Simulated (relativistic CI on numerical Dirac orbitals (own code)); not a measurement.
## Line list: Electric-dipole lines, Cf2+

Calculated at this level of theory: Dirac-Coulomb-Breit CI, separate exchange-only KLI orbitals for each configuration, model QED (radiative potential, 1s self-energy scaled to tabulated hydrogen-like ionisation energies), valence Slater integrals scaled by 0.85, P86 correlation energy added to each configuration (own radial code, finite nucleus).

Configuration list (outside the closed core [Xe] 4f14 5d10 6s2): 5f¹⁰6p⁶, 5f⁹6p⁶7s, 5f⁹6p⁶6d, 5f⁹6p⁶7p, 5f⁸6p⁶7s², 5f⁹6p⁶8s, 5f⁹6p⁶7d, 5f⁹6p⁶6f, 5f⁹6p⁶9s, 5f¹²6p⁴, 5f¹¹6p⁵. Levels of other configurations are missing.

```
λ vac (nm)            Lower                Upper   A (s⁻¹)        gf  Branching (%)
    192.32  5f¹⁰6p⁶ ⁵I8 [1]  5f⁹6p⁶6d ³L°7 [399]  1.08e+07  9.02e-02           72.2
    192.72  5f¹⁰6p⁶ ⁵I8 [1]  5f⁹6p⁶6d ³M°9 [397]  6.02e+05  6.37e-03           57.9
    192.96  5f¹⁰6p⁶ ⁵I8 [1]  5f⁹6p⁶6d ⁵H°7 [395]  6.32e+07  5.29e-01           94.2
    194.24  5f¹⁰6p⁶ ⁵I8 [1]  5f⁹6p⁶6d ⁵K°8 [387]  1.21e+07  1.17e-01           92.2
    195.13  5f¹⁰6p⁶ ⁵I8 [1]  5f⁹6p⁶6d ³K°8 [384]  8.09e+06  7.85e-02           80.2
    195.20  5f¹⁰6p⁶ ⁵I8 [1]  5f⁹6p⁶7s ³K°7 [382]  5.38e+06  4.61e-02           85.1
    196.03  5f¹⁰6p⁶ ⁵I8 [1]  5f⁹6p⁶6d ³K°8 [377]  1.32e+06  1.29e-02            n/a
    196.13  5f¹⁰6p⁶ ⁵I8 [1]  5f⁹6p⁶6d ³M°9 [376]  1.31e+07  1.43e-01           93.9
    197.66  5f¹⁰6p⁶ ⁵I8 [1]  5f⁹6p⁶6d ³K°8 [366]  2.45e+07  2.44e-01           96.9
    198.10  5f¹⁰6p⁶ ⁵I8 [1]  5f⁹6p⁶6d ⁵L°7 [361]  2.29e+05  2.02e-03            n/a
    198.41  5f¹⁰6p⁶ ⁵I8 [1]  5f⁹6p⁶7s ³L°9 [359]  5.31e+05  5.96e-03           83.6
    199.27  5f¹⁰6p⁶ ⁵I8 [1]  5f⁹6p⁶6d ⁵H°7 [353]  5.31e+06  4.74e-02           91.9
    199.46  5f¹⁰6p⁶ ⁵I8 [1]  5f⁹6p⁶6d ⁵I°8 [351]  1.17e+08  1.18e+00           97.6
```

Terms are leading LS components. Brackets give the number of a level in order of energy, since labels repeat. The list gives strong lines, with weight on those to low levels, without lines whose two gauges differ by over a factor of 2.5, among the lowest 400 of 9417 levels, so that lines to higher ones, which can be the strongest, are missing, and without lines across small gaps between configurations. Levels whose partners in the same complex of configurations lie outside the list can be far off, and so can their lines. Rates are taken at the computed energies, electric ones in the length gauge.

Correlation outside the listed configurations is missing or only estimated: errors of thousands of cm⁻¹ between configurations and terms are usual at this charge. Rates and lifetimes follow the computed energies and can be off by large factors. The fine structure of a lone outer electron comes out too small, for d and f at times inverted, and misplaced configurations move strength between like terms.

LS names give the leading component of a level, which can be under half, so a name can repeat, a term be missing and a line seem to break the LS rules.

Timing: the calculation behind this took 10 s of wall time on one thread (processor not recorded).
